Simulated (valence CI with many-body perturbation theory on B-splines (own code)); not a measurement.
## Th⁷⁴⁺: E2, M1, M2 decay

Calculated by configuration interaction combined with many-body perturbation theory (CI+MBPT): six valence electrons over a frozen Dirac-Fock core [Ne], radial functions for each j: 9 s, 9 p, 8 d, 6 f, 3 g, 1 h, with the one-electron correlation potential Σ1, the two-electron term Σ2, the three-electron term Σ3, Breit, model QED; selected CI, second order for the rest, scaled by the run's own slope (own B-spline code, finite nucleus).

No measured spectrum was set against this ion. As an estimate, large intervals hold to a few tenths of a per cent, small ones and those within an open d or f shell to about a per cent. Among the levels kept, up to 1200 cm⁻¹ of a level comes from second order outside the variational space, and about a tenth of that is noise between levels of different J, which matters for small intervals.

Lines 1 to 39 of 39 in falling wavelength, among levels below 1474.1 eV, chosen from the decays that carry over 1 % of a level's rate. Wavelengths and rates use the calculated energies. Electric multipoles are in the length gauge with retardation, E1 and E2 with the static RPA response of the core. M1 uses the relativistic operator with retardation. S is in atomic units (e²a₀⁴ for E2 and M2, e²a₀⁶ for E3), for M1 in squared Bohr magnetons. Weak lines are less certain than strong ones. Lines between different terms over intervals too small for the method are left out, as are lines whose strength nearly cancels.

Levels are named by their leading jj configuration (3d3/2^4 stands for four electrons in 3d with j = 3/2), which in mixed levels can hold well under half, so a name can repeat and another be missing. Letters in brackets count levels of one name in rising energy.

```
λ vac (Å)                               Upper                           Lower  Type   A (s⁻¹)  S (a.u.)
    55150      (3s^2 3p1/2^2 3p3/2 3d3/2) J=0  (3s^2 3p1/2^2 3p3/2 3d3/2) J=1    M1  1.92e-01  1.19e+00
     1041      (3s^2 3p1/2^2 3p3/2 3d3/2) J=0  (3s^2 3p1/2^2 3p3/2 3d3/2) J=2    E2  3.23e-01  3.53e-04
    484.0          (3s^2 3p1/2^2 3p3/2^2) J=0      (3s^2 3p1/2^2 3p3/2^2) J=2    E2  2.11e+01  5.00e-04
    64.68      (3s^2 3p1/2^2 3p3/2 3d5/2) J=4  (3s^2 3p1/2^2 3p3/2 3d3/2) J=3    M1  4.11e+07  3.71e+00
    62.36      (3s^2 3p1/2 3p3/2^2 3d5/2) J=5  (3s^2 3p1/2 3p3/2^2 3d3/2) J=4    M1  4.37e+07  4.33e+00
    39.36      (3s^2 3p1/2^2 3p3/2 3d3/2) J=0      (3s^2 3p1/2^2 3p3/2^2) J=2    M2  2.02e+00  1.70e-10
    14.39  (3s^2 3p1/2 3p3/2^2 3d5/2) J=4 [a]  (3s^2 3p1/2^2 3p3/2 3d5/2) J=3    M1  1.96e+09  1.95e+00
    14.38  (3s^2 3p1/2 3p3/2^2 3d5/2) J=3 [a]  (3s^2 3p1/2^2 3p3/2 3d5/2) J=3    M1  8.31e+08  6.42e-01
    14.13  (3s^2 3p1/2 3p3/2^2 3d5/2) J=4 [b]  (3s^2 3p1/2^2 3p3/2 3d5/2) J=3    M1  4.88e+08  4.59e-01
    14.07      (3s^2 3p1/2 3p3/2^2 3d5/2) J=5  (3s^2 3p1/2^2 3p3/2 3d5/2) J=3    E2  9.46e+07  5.13e-04
    14.02  (3s^2 3p1/2 3p3/2^2 3d5/2) J=3 [a]  (3s^2 3p1/2^2 3p3/2 3d5/2) J=2    M1  3.21e+09  2.30e+00
    13.96            (3s^2 3p1/2 3p3/2^3) J=1      (3s^2 3p1/2^2 3p3/2^2) J=0    M1  2.13e+09  6.46e-01
    13.95  (3s^2 3p1/2 3p3/2^2 3d3/2) J=2 [a]  (3s^2 3p1/2^2 3p3/2 3d3/2) J=1    M1  9.12e+08  4.59e-01
    13.95  (3s^2 3p1/2 3p3/2^2 3d3/2) J=2 [a]  (3s^2 3p1/2^2 3p3/2 3d3/2) J=3    M1  8.04e+08  4.05e-01
    13.92  (3s^2 3p1/2 3p3/2^2 3d5/2) J=2 [a]  (3s^2 3p1/2^2 3p3/2 3d5/2) J=1    M1  3.60e+09  1.80e+00
    13.92      (3s^2 3p1/2 3p3/2^2 3d3/2) J=0  (3s^2 3p1/2^2 3p3/2 3d3/2) J=1    M1  6.48e+09  6.47e-01
    13.85  (3s^2 3p1/2 3p3/2^2 3d5/2) J=4 [a]  (3s^2 3p1/2^2 3p3/2 3d5/2) J=4    M1  4.46e+09  3.96e+00
    13.84  (3s^2 3p1/2 3p3/2^2 3d5/2) J=3 [a]  (3s^2 3p1/2^2 3p3/2 3d5/2) J=4    M1  1.55e+09  1.06e+00
    13.80  (3s^2 3p1/2 3p3/2^2 3d3/2) J=3 [a]  (3s^2 3p1/2^2 3p3/2 3d3/2) J=3    M1  3.93e+09  2.68e+00
    13.79  (3s^2 3p1/2 3p3/2^2 3d5/2) J=3 [b]  (3s^2 3p1/2^2 3p3/2 3d5/2) J=1    E2  1.20e+08  3.76e-04
    13.78  (3s^2 3p1/2 3p3/2^2 3d5/2) J=4 [b]  (3s^2 3p1/2^2 3p3/2 3d5/2) J=2    E2  1.44e+08  5.74e-04
    13.77  (3s^2 3p1/2 3p3/2^2 3d3/2) J=2 [a]  (3s^2 3p1/2^2 3p3/2 3d3/2) J=2    M1  3.49e+09  1.69e+00
    13.68  (3s^2 3p1/2 3p3/2^2 3d5/2) J=1 [a]  (3s^2 3p1/2^2 3p3/2 3d5/2) J=2    M1  4.48e+09  1.28e+00
    13.67      (3s^2 3p1/2 3p3/2^2 3d3/2) J=4  (3s^2 3p1/2^2 3p3/2 3d3/2) J=3    M1  1.09e+09  9.28e-01
    13.67      (3s^2 3p1/2 3p3/2^2 3d3/2) J=4  (3s^2 3p1/2^2 3p3/2 3d3/2) J=3    E2  2.32e+08  8.88e-04
    13.61  (3s^2 3p1/2 3p3/2^2 3d5/2) J=4 [b]  (3s^2 3p1/2^2 3p3/2 3d5/2) J=4    M1  7.49e+08  6.30e-01
    13.61  (3s^2 3p1/2 3p3/2^2 3d5/2) J=4 [b]  (3s^2 3p1/2^2 3p3/2 3d5/2) J=4    E2  1.42e+08  5.34e-04
    13.57            (3s^2 3p1/2 3p3/2^3) J=1      (3s^2 3p1/2^2 3p3/2^2) J=2    M1  5.69e+09  1.58e+00
    13.57            (3s^2 3p1/2 3p3/2^3) J=1      (3s^2 3p1/2^2 3p3/2^2) J=2    E2  2.43e+08  2.99e-04
    13.56  (3s^2 3p1/2 3p3/2^2 3d5/2) J=3 [b]  (3s^2 3p1/2^2 3p3/2 3d5/2) J=3    M1  7.96e+07  5.16e-02
    13.56      (3s^2 3p1/2 3p3/2^2 3d5/2) J=5  (3s^2 3p1/2^2 3p3/2 3d5/2) J=4    M1  1.11e+09  1.13e+00
    13.56      (3s^2 3p1/2 3p3/2^2 3d5/2) J=5  (3s^2 3p1/2^2 3p3/2 3d5/2) J=4    E2  2.12e+08  9.55e-04
    13.49      (3s^2 3p1/2 3p3/2^2 3d3/2) J=4  (3s^2 3p1/2^2 3p3/2 3d3/2) J=2    E2  1.04e+08  3.72e-04
    13.40            (3s^2 3p1/2 3p3/2^3) J=2      (3s^2 3p1/2^2 3p3/2^2) J=2    M1  3.44e+09  1.54e+00
    13.40            (3s^2 3p1/2 3p3/2^3) J=2      (3s^2 3p1/2^2 3p3/2^2) J=2    E2  3.50e+08  6.77e-04
    13.36  (3s^2 3p1/2 3p3/2^2 3d5/2) J=2 [a]  (3s^2 3p1/2^2 3p3/2 3d5/2) J=2    M1  7.93e+08  3.50e-01
    13.24  (3s^2 3p1/2 3p3/2^2 3d5/2) J=3 [b]  (3s^2 3p1/2^2 3p3/2 3d5/2) J=2    M1  2.24e+08  1.35e-01
    13.08  (3s^2 3p1/2 3p3/2^2 3d5/2) J=3 [b]  (3s^2 3p1/2^2 3p3/2 3d5/2) J=4    M1  2.97e+09  1.73e+00
    13.08  (3s^2 3p1/2 3p3/2^2 3d5/2) J=3 [b]  (3s^2 3p1/2^2 3p3/2 3d5/2) J=4    E2  9.16e+07  2.20e-04
```

The run behind this took 7.2 min (wall time) on one thread of Intel Xeon at 2.3 GHz. The host was shared with other jobs.
